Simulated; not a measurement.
Input (MP2/def2-TZVP):

Input:
```yaml
crystal:
  periodic: [false, false, false]
  atoms:
    - {symbol: Te, position_ang: [0.25471891, 0.08865069, -0.20027219]}
    - {symbol: C, position_ang: [-1.38025393, -0.47857330, 1.09351974]}
    - {symbol: H, position_ang: [-1.02245318, -1.15527232, 1.86365400]}
    - {symbol: H, position_ang: [-2.10754438, -0.99218006, 0.46527763]}
    - {symbol: H, position_ang: [-1.83386232, 0.40905636, 1.52410392]}
basis:
  gaussian:
    orbitals: def2-TZVP
magnetization: {spin_polarized: true, initial_magnetization: 1}
correlation: {method: mp2, electrons: outside_noble_gas}
relax: {f_tol: 0.003, max_steps: 100}
```

Output:

```
Functional definition: HF
these checks for a lower state are left out or cut short: cluster_reference
integrals: 0.06 GiB planned
909 factors; integrals over basis functions are off by at most 3.4e-4 eV
mean field: 0.29 GiB planned
mean field evaluation 1: about -8342.4063 eV, gradient 1.4e1 eV
mean field evaluation 2: about -8342.4067 eV, gradient 1.4e1 eV
mean field evaluation 4: about -8343.5939 eV, gradient 2.1e0 eV
mean field evaluation 8: about -8343.6317 eV, gradient 1.7e-3 eV
mean field evaluation 16: about -8343.6154 eV, gradient 1.4e-6 eV
mean field evaluation 32: about -8343.6315 eV, gradient 2.2e-2 eV
mean field -8343.63166252 eV, -306.6228080809 hartree, gradient 1.6e-6 eV, S^2 0.763430; 6 other end points of the search recorded, 0 dependent functions left out
10 core orbitals not correlated
reference -8343.63166252 eV, -306.6228080809 hartree; 7, 6 occupied and 82, 83 virtual orbitals, 909 factors
densities: 0.30 GiB planned
second order -7.68163782 eV of doubles, -0.00000000 eV of singles
the calculation of the forces begins
relax step   1: F+E_penalty+E_count = -8351.31330034 eV  Δ(F+E_penalty+E_count) = +0.000e0 eV  max|allowed force component| = 2.018e-1 eV/Å  Δτ_max = 0.0000 Å  (255 SCF iters, accepted)
these checks for a lower state are left out or cut short: starts, cluster_reference, orbital_swaps, neighbouring_geometries, increment
integrals: 0.06 GiB planned
909 factors; integrals over basis functions are off by at most 3.4e-4 eV
mean field: 0.29 GiB planned
mean field evaluation 64: about -8343.6319 eV, gradient 3.0e-3 eV
mean field -8343.63217214 eV, -306.6228268090 hartree, gradient 3.9e-6 eV, S^2 0.763224; 0 other end points of the search recorded, 0 dependent functions left out
10 core orbitals not correlated
reference -8343.63217214 eV, -306.6228268090 hartree; 7, 6 occupied and 82, 83 virtual orbitals, 909 factors
densities: 0.30 GiB planned
second order -7.68279643 eV of doubles, -0.00000000 eV of singles
the calculation of the forces begins
relax step   2: F+E_penalty+E_count = -8351.31496857 eV  Δ(F+E_penalty+E_count) = -1.668e-3 eV  max|allowed force component| = 6.298e-2 eV/Å  Δτ_max = 0.0157 Å  (43 SCF iters, accepted)
these checks for a lower state are left out or cut short: starts, cluster_reference, orbital_swaps, neighbouring_geometries, increment
integrals: 0.06 GiB planned
909 factors; integrals over basis functions are off by at most 3.4e-4 eV
mean field: 0.29 GiB planned
mean field -8343.63236584 eV, -306.6228339273 hartree, gradient 2.8e-6 eV, S^2 0.763249; 0 other end points of the search recorded, 0 dependent functions left out
10 core orbitals not correlated
reference -8343.63236584 eV, -306.6228339273 hartree; 7, 6 occupied and 82, 83 virtual orbitals, 909 factors
densities: 0.30 GiB planned
second order -7.68297891 eV of doubles, -0.00000000 eV of singles
the calculation of the forces begins
relax step   3: F+E_penalty+E_count = -8351.31534474 eV  Δ(F+E_penalty+E_count) = -3.762e-4 eV  max|allowed force component| = 8.186e-3 eV/Å  Δτ_max = 0.0060 Å  (44 SCF iters, accepted)
these checks for a lower state are left out or cut short: starts, cluster_reference, orbital_swaps, neighbouring_geometries, increment
integrals: 0.06 GiB planned
909 factors; integrals over basis functions are off by at most 3.4e-4 eV
mean field: 0.29 GiB planned
mean field -8343.63222249 eV, -306.6228286594 hartree, gradient 2.3e-6 eV, S^2 0.763251; 0 other end points of the search recorded, 0 dependent functions left out
10 core orbitals not correlated
reference -8343.63222249 eV, -306.6228286594 hartree; 7, 6 occupied and 82, 83 virtual orbitals, 909 factors
densities: 0.30 GiB planned
second order -7.68312686 eV of doubles, -0.00000000 eV of singles
the calculation of the forces begins
relax step   4: F+E_penalty+E_count = -8351.31534935 eV  Δ(F+E_penalty+E_count) = -4.608e-6 eV  max|allowed force component| = 1.494e-3 eV/Å  Δτ_max = 0.0010 Å  (39 SCF iters, accepted)
these checks for a lower state are left out or cut short: cluster_reference
integrals: 0.06 GiB planned
909 factors; integrals over basis functions are off by at most 3.4e-4 eV
mean field: 0.29 GiB planned
mean field evaluation 96: about -8343.6314 eV, gradient 2.0e-1 eV
mean field evaluation 128: about -8343.6288 eV, gradient 2.8e-2 eV
mean field -8343.63222249 eV, -306.6228286594 hartree, gradient 2.3e-6 eV, S^2 0.763251; 7 other end points of the search recorded, 0 dependent functions left out
10 core orbitals not correlated
reference -8343.63222249 eV, -306.6228286594 hartree; 7, 6 occupied and 82, 83 virtual orbitals, 909 factors
densities: 0.30 GiB planned
second order -7.68312686 eV of doubles, -0.00000000 eV of singles
the calculation of the forces begins
Total energy: -8351.31534935 eV, -306.9051783637 hartree
Atom 0 at     0.247148     0.085887    -0.194911 Å, force    -0.000849    -0.000504    -0.000292 eV/Å
Atom 1 at    -1.374624    -0.476546     1.089405 Å, force     0.001474     0.000696    -0.000318 eV/Å
Atom 2 at    -1.022893    -1.154231     1.862847 Å, force     0.000094    -0.000924     0.001257 eV/Å
Atom 3 at    -2.105862    -0.991331     0.465169 Å, force     0.000168    -0.000237    -0.001494 eV/Å
Atom 4 at    -1.833163     0.407902     1.523773 Å, force    -0.000888     0.000969     0.000847 eV/Å
Dipole moment:    -0.188724    -0.066631     0.144015 e Å
Checks for a lower state left out: cluster_reference
```

It need not be the lowest isomer of its formula.
